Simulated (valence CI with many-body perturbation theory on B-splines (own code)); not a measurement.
## No XXXVIII: key properties

Computed by valence CI with perturbative core correlation (CI+MBPT): five valence electrons over a frozen Dirac-Fock core [Kr] 4d10 4f14, radial functions for each j: 11 s, 11 p, 10 d, 8 f, 5 g, 2 h, with the one-electron correlation potential Σ1 (screened to all orders), the two-electron term Σ2, the three-electron term Σ3, Breit, model QED; selected single and double excitations, second order for the rest, scaled by the run's own slope (own B-spline code, finite nucleus).

No measured spectrum was set against this ion. As an estimate, large intervals hold to a few tenths of a per cent, small ones and those within an open d or f shell to about a per cent. Among the levels kept, up to 260 cm⁻¹ of a level comes from second order outside the variational space, and about a tenth of that is noise between levels of different J, which matters for small intervals. The list stops below the first excitations out of the core.

Levels are named by their leading jj configuration (3d3/2^4 stands for four electrons in 3d with j = 3/2), which in mixed levels can hold well under half, so a name can repeat and another be missing.

Rates and lifetimes use the calculated energies. Strong lines usually hold to 10 to 20 %, long lifetimes can be off by a factor of two.

(1) What is the ground level?

(2) Where does the other parity begin?

(3) What is the ionisation energy?

(4) Among levels below 2157500 cm⁻¹, which E1 lines absorb most strongly from the ground level?

(5) How well does LS coupling describe the low levels?

(6) Name the longest-lived excited levels whose lifetime is computed, and their main decay.

## Answers

(1) (5s^2 5p1/2^2 5p3/2) J=3/2, composition 48 % 5s²5p³ ²P° + 27 % 5s²5p³ ²D° + 24 % 5s²5p³ ⁴S°, g = 1.346.

(2) At (5s^2 5p1/2^2 5d3/2) J=3/2, 1100200 cm⁻¹.

(3) 1339.1 eV; NIST lists 1350 ± 70 eV (theoretical).

(4) to (5s 5p1/2^2 5p3/2^2) J=3/2 at 5.229 nm, f = 0.544; to (5s^2 5p1/2^2 5d5/2) J=5/2 at 7.459 nm, f = 0.541; to (5s 5p1/2^2 5p3/2^2) J=5/2 at 5.509 nm, f = 0.202.

(5) Among the lowest 9 levels the leading LS term, summed over configurations, holds 62 % on average. For single configurations the figures are 62 % in LS and 98 % in jj coupling. Terms mix most in the J = 5/2 level at 1340600 cm⁻¹, where the leading one holds 34 %.

(6) (5s^2 5p1/2 5p3/2^2) J=5/2 at 1126800 cm⁻¹ lives 110 ns, mostly by E2 to (5s^2 5p1/2^2 5p3/2) J=3/2; (5s^2 5p1/2 5p3/2^2) J=1/2 at 1168400 cm⁻¹ lives 58.7 ns, mostly by M1 to (5s^2 5p1/2^2 5p3/2) J=3/2; (5s^2 5p1/2 5p3/2^2) J=3/2 at 1095400 cm⁻¹ lives 42.2 ns, mostly by M1 to (5s^2 5p1/2^2 5p3/2) J=3/2.

Run time: the calculation behind this needed 1.7 min of wall time on one thread of Arm Neoverse V2. The host was shared with other jobs, which can slow a run.
